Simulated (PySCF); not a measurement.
Several orderings of computed values.

Each SMILES stands for a single optimised conformer of the isolated species (atoms past krypton carry core potentials, spin–orbit coupling is left out); the electronic structure was computed with PySCF and density fitting.

The conformers computed, where there is a choice (atom-mapped SMILES and torsion angles):
- `[NH2:1][SiH2:2][SiH2:3][F:4]`: N1–Si2–Si3–F4 173°, H–N1–Si2–Si3 158°, H–N1–Si2–Si3 -63°
- `[CH3:1][C:2]([CH3:3])([CH3:4])[NH2:5]`: H–N5–C2–C1 -58°, H–N5–C2–C1 58°
- `[CH3:1][O:2][C:3](=[O:4])[GeH2:5][S:6][CH3:7]`: C1–O2–C3–O4 1°, O2–C3–Ge5–S6 113°, C3–Ge5–S6–C7 62°
- `[O:1]=[CH:2][CH2:3][CH2:4][F:5]`: O1–C2–C3–C4 138°, C2–C3–C4–F5 62°
- `[CH3:1][CH2:2][N:3]([CH3:4])[CH3:5]`: C1–C2–N3–C4 -64°
- `[OH:1][C@@H:2]1[CH2:3][C@@H:4]1[F:5]`: H–O1–C2–C3 76°

(1) Rank by smallest rotational constant, lowest first (PBE0-D3(BJ)/def2-SVP).
A. `O[C@@H]1C[C@@H]1F`
B. `CO[C](=O)[GeH2][S]C`
C. `CCN(C)C`
D. `C#CB(F)F`
E. `FC1COC1`
F. `N[SiH2][SiH2]F`
G. `O=CCCF`
H. `CC(N)(C)C`

(2) By how much do the two ends of that ranking differ?

(3) Rank by electronic spatial extent ⟨r²⟩ about the centre of nuclear charge, highest first (B3LYP/def2-SVPD at PBE0-D3(BJ)/def2-SVP geometries).
A. `CCN(C)C`
B. `CC(C)(C)N`
C. `O[C@@H]1C[C@@H]1F`
D. `CO[C](=O)[GeH2][S]C`

(4) Rank by HOMO energy, lowest first (B3LYP/def2-SVPD at PBE0-D3(BJ)/def2-SVP geometries).
A. `CCN(C)C`
B. `O[C@@H]1C[C@@H]1F`
C. `CO[C]([GeH2][S]C)=O`
D. `CC(C)(C)N`
E. `[H][Cd][CH3]`

(5) By how much do the two ends of that ranking differ?

(6) Rank by lowest singlet excitation, lowest first (TDDFT B3LYP/def2-SVPD at PBE0-D3(BJ)/def2-SVP geometries).
A. `O[C@@H]1C[C@@H]1F`
B. `CO[C](=O)[GeH2][S]C`
C. `CCN(C)C`
D. `[H][Cd][CH3]`
E. `CC(C)(C)N`

(7) By how much do the two ends of that ranking differ?

(8) Rank by dipole moment, lowest first (PBE0-D3(BJ)/def2-SVP).
A. `FC1COC1`
B. `C#CB(F)F`
C. `[Cl][Ge]([Cl])([Cl])[Cl]`
D. `O=CCCF`
E. `N[SiH2][SiH2]F`

(9) Rank by lowest triplet excitation (Tamm–Dancoff), lowest first (TDA B3LYP/def2-SVPD at PBE0-D3(BJ)/def2-SVP geometries).
A. `O[C@@H]1C[C@@H]1F`
B. `CCN(C)C`
C. `CO[C](=O)[GeH2][S]C`
D. `CC(C)(C)N`
E. `[H][Cd][CH3]`

## Answers

(1) B (0.773 GHz), F (1.763 GHz), G (2.406 GHz), D (2.703 GHz), C (2.774 GHz), E (3.661 GHz), A (3.802 GHz), H (4.503 GHz).

(2) By 3.730 GHz, between `CC(C)(C)N` and `CO[C](=O)[GeH2][S]C`.

(3) D (1535 bohr²), A (523 bohr²), B (465 bohr²), C (359 bohr²).

(4) B (-7.35 eV), E (-7.09 eV), D (-6.69 eV), C (-6.55 eV), A (-5.89 eV).

(5) By 1.46 eV, between `CCN(C)C` and `O[C@@H]1C[C@@H]1F`.

(6) B (4.44 eV), D (5.38 eV), C (5.50 eV), E (5.96 eV), A (6.52 eV).

(7) By 2.08 eV, between `O[C@@H]1C[C@@H]1F` and `CO[C](=O)[GeH2][S]C`.

(8) C (0.00 D), A (1.22 D), B (1.90 D), D (2.31 D), E (2.87 D).

(9) C (4.04 eV), E (5.15 eV), B (5.33 eV), D (5.76 eV), A (6.29 eV).

Wall-clock times: PBE0-D3(BJ)/def2-SVP geometry optimisation (9 runs, 5 to 16 atoms), 22 s to 3.6 min each; TDDFT B3LYP/def2-SVPD (5 runs, 6 to 16 atoms), 6.1 s to 2.9 min each. They ran on one thread of various Arm Neoverse and Intel Xeon processors (where recorded). Each time covers all that its run computed. Some hosts were shared, so the times are rough.
